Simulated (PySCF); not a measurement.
Numbering as in the mapped SMILES `[CH3:1][O:2][SiH2:3]/[C:4](=[CH:5]\[F:6])[SiH2:7][SiH2:8][CH3:9]` (H(Xn): hydrogen on atom n).

PySCF 2.14 calculation with geometry: GFN2-xTB and shieldings: GIAO PBE0/pcSseg-1; relativity neglected, in vacuum, rapidly exchanging positions averaged, one conformer.

Chemical shifts δ = σref − σ; ¹³C (186.93 ppm), ¹H (31.72 ppm), ²⁹Si (349.16 ppm) vs TMS; ¹⁷O (336.08 ppm) against H2O; CFCl3 for ¹⁹F (170.95 ppm), all at this level.

| atoms | nucleus | count | δ (ppm) |
| --- | --- | --- | --- |
| Si7 | ²⁹Si | 1 | -75.8 |
| C4 | ¹³C | 1 | ? |
| H(C1) | ¹H | 3 | 3.75 |
| H(Si7) | ¹H | 2 | ? |
| O2 | ¹⁷O | 1 | 8.4 |
| H(C5) | ¹H | 1 | 7.20 |
| Si8 | ²⁹Si | 1 | -83.1 |
| H(C9) | ¹H | 3 | 0.33 |
| Si3 | ²⁹Si | 1 | ? |
| F6 | ¹⁹F | 1 | ? |
| H(Si8) | ¹H | 2 | 3.98 |
| C1 | ¹³C | 1 | 53.7 |
| H(Si3) | ¹H | 2 | 5.13 |
| C9 | ¹³C | 1 | ? |
| C5 | ¹³C | 1 | 169.5 |

**Question.** Complete the table.

**Answer.** 
- C4: 107.6 ppm, fully substituted alkene carbon; an sp2 carbon of a C=C bond
- C9: -9.7 ppm, methyl carbon bonded to Si; an electropositive neighbour leaves it electron-rich and shielded
- H(Si7): 4.25 ppm, hydrogen on a silicon bonded to C, Si
- Si3: -33.0 ppm, silicon bonded to C, O, 2 H
- F6: -53.7 ppm, vinylic fluorine

Shifts are as computed. Against solution values, carbons near 30 ppm lie about +3 ppm off and those near 130 ppm about +5 ppm. Of 1211 compounds with measured shifts, 218 miss one by over three times the rms of a fit or turn the order of signals round; such compounds aren't used in these exercises. Unscaled 19F shifts against computed CFCl3 carry errors that often reach 10 to 50 ppm. Experimental scales use liquid or dissolved standards, which lie at an offset from isolated H2O (liquid H2O: subtract about 36 ppm).

Timing: the PBE0/pcSseg-1 NMR shielding run behind this (22 atoms in its input) took 76 s (wall time) on one thread of Arm Neoverse V1, with a peak memory of 1.1 GiB. The host was shared, so the time is rough.
